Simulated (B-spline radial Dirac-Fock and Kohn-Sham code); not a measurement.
Calculated with a radial finite-basis atomic code, using Dirac-Fock (average of configuration) total-energy differences with a finite nucleus, the Breit interaction including its frequency dependence, and self-energy and vacuum-polarisation corrections. Free neutral atoms.

Task: Order these X-ray lines by photon energy, lowest first.
A. Rn Kβ2'
B. Tl Kα2
C. Pu Kα1
D. Np Kα2
E. Po Kβ3
F. Cf Kα2

Result: B (70826.6 eV), E (89245.0 eV), D (97063.3 eV), A (97594.1 eV), C (103725.2 eV), F (109827.5 eV).
